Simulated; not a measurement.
Reaction (substitution at a C–C bond): `C=C(C=N)OC` + `[SH][SnH3]` → `N=C[S][SnH3]` + `C=COC`

Calculated with an electronic-structure code (gas phase, PBE0-D4/def2-TZVP geometries, no zero-point term in ΔE). CBS: MP2 limit from def2 TZ/QZ plus the TZ coupled-cluster correction, frozen cores. DFT in def2-TZVPP. B3LYP here is the variant with VWN-RPA as its local correlation; programs differ in this. Elements past krypton have def2 core potentials. For Sn outer-core shells are correlated without core-valence functions, which leaves a few kJ/mol of doubt a bond. Each species was taken in one conformer, which may not be the lowest.

| level | ΔE (kJ/mol) | difference from CCSD(T)/CBS |
| --- | --- | --- |
| PBE0-D4 | 1.9 | -5.3 |
| ωB97M-V | 7.7 | 0.5 |
| r2SCAN | -2.0 | -9.2 |
| PBE0 | 1.2 | -6.0 |
| B3LYP | 2.0 | -5.2 |
| SCS-MP2/def2-TZVPP | 9.5 | 2.3 |
| CCSD(T)/def2-TZVPP | 10.8 | 3.6 |
| HF/def2-QZVPP | 21.9 | 14.7 |
| MP2/CBS(def2) | 2.8 | -4.4 |
| CCSD/CBS(def2) | 10.5 | 3.3 |
| CCSD(T)/CBS | 7.2 | 0 |

Largest T1 diagnostic among the species: 0.015.

In def2-TZVPP, CCSD(T) changes the Hartree–Fock value by −11.4 kJ/mol (the triples alone add −3.2 kJ/mol) and MP2 changes it by −15.9 kJ/mol. From PBE to PBE0 (25 % exact exchange), in def2-TZVPP and without D4, ΔE moves by +9.7 kJ/mol.

CCSD(T)/CBS has its own doubt, a few kJ/mol and more with outer-core shells, so smaller differences from it don't rank the levels.

Wall times of runs on species here (6 to 13 atoms): PBE0-D4/def2-TZVPP single point (4 runs), 1 to 3.3 s each; B97M-V/def2-TZVPP single point (3 runs), 2.5 to 12 s each; PBE0-D4/def2-TZVP relaxation (4 runs), 5.5 to 53 s each; PBE0-D4/def2-TZVP vibrational analysis (3 runs), 25 s to 3.8 min each. They ran on 2 to 4 threads of Arm Neoverse V1 or Arm Neoverse V2 (where recorded). Some hosts were shared, so the times are rough. The program was a development build.
